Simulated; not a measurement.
Someone meant to run BLYP/def2-SVP on IZn (SMILES [Zn+][I]), charge +1, singlet, at a GFN2-xTB geometry (such geometries of metal compounds can be far from the true shape) (core potentials on I).

Input for the program:
Input:
```yaml
crystal:
  periodic: [false, false, false]
  atoms:
    - {symbol: Zn, position_ang: [-0.00000000, -0.00000000, -1.52043851]}
    - {symbol: I, position_ang: [0.00000000, 0.00000000, 0.86062557]}
basis:
  gaussian:
    orbitals: def2-SVP
hamiltonian:
  xc: blyp
total_charge: 1
magnetization: {spin_polarized: true, initial_magnetization: 2}
```

What the program printed (banner, timings and long lists left out):

```
Functional definition: BLYP
674 factors; their error is unknown
mean field evaluation 1: about -56485.3929 eV, gradient 6.5e1 eV
mean field evaluation 2: about -56377.0202 eV, gradient 1.3e2 eV
mean field evaluation 4: about -56502.2370 eV, gradient 1.8e1 eV
mean field evaluation 8: about -56504.9313 eV, gradient 2.2e0 eV
mean field evaluation 16: about -56504.9471 eV, gradient 1.9e-2 eV
mean field evaluation 32: about -56500.0766 eV, gradient 8.6e0 eV
mean field evaluation 64: about -56503.2968 eV, gradient 1.2e0 eV
mean field -56504.94705571 eV, -2076.5185038685 hartree, gradient 3.3e-5 eV, S^2 2.001334; 9 other end points of the search recorded, 0 dependent functions left out
reference -56504.94731640 eV, -2076.5185134487 hartree; 28, 26 occupied and 29, 31 virtual orbitals, 674 factors
Total energy: -56504.94731640 eV, -2076.5185134487 hartree
```

### Question
Diagnose this run.

### Answer
2 unpaired electrons were typed, another state of the same parity. The run ends without an error, but with the wrong result: -2076.51851 Eh against -2076.58099 Eh for the correct input (39.20 kcal/mol). Signs: <S^2> 2.00 in place of 0.00. Mend: 0.
```diff
 total_charge: 1
-magnetization: {spin_polarized: true, initial_magnetization: 2}
```
